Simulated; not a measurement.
Species: the californium ion Cf2+. Configuration: [Xe] 4f14 5d10 5f10 6s1 6p6 7s1 (not the ground configuration). Method: scalar-relativistic Kohn-Sham, BP86, spin-polarised, spherical densities, finite nucleus; open shells are filled with parallel spins first (spin-orbit coupling, left out, can overturn this in heavy ions); Fermi nuclear charge, rms radius 5.84 fm (estimated from 0.836 A^(1/3) + 0.57 fm); computed with a radial shooting solver on a logarithmic mesh with Libxc functionals.

Normalised radial functions P(r) = r R(r), r in bohr:

```
   r/bohr * 6s up (the largest magnitude, 1.03, reaches the edge; | marks zero)
0.0005137                             |*
0.0007019                             | *
0.0009588                             | *
  0.00132                             |  *
 0.001804                             |  *
 0.002464                             |  *
 0.003367                             |   *
 0.004637                             |   *
 0.006334                             |   *
 0.008654                             |  *
  0.01182                             |*
  0.01628                            *|
  0.02224                         *   |
  0.03039                       *     |
  0.04151                        *    |
  0.05717                             *
   0.0781                             |     *
   0.1067                             |       *
   0.1458                             *
   0.2007                   *         |
   0.2742                      *      |
   0.3746                             |       *
   0.5118                             |              *
   0.6992                            *|
   0.9629      *                      |
    1.315  *                          |
    1.797             *               |
    2.455                        *    |
    3.381                            *|
    4.619                             *
    6.311                             *
    8.621                             *
```

6s up: eigenvalue -77.045 eV, 5 radial nodes at r = 0.0137, 0.0571, 0.147, 0.322, 0.689 bohr, <r> = 1.29 bohr, 90 % of the charge inside 1.83 bohr.

Time and hardware: the run behind this needed 0.27 s of wall time on one thread (processor not recorded).
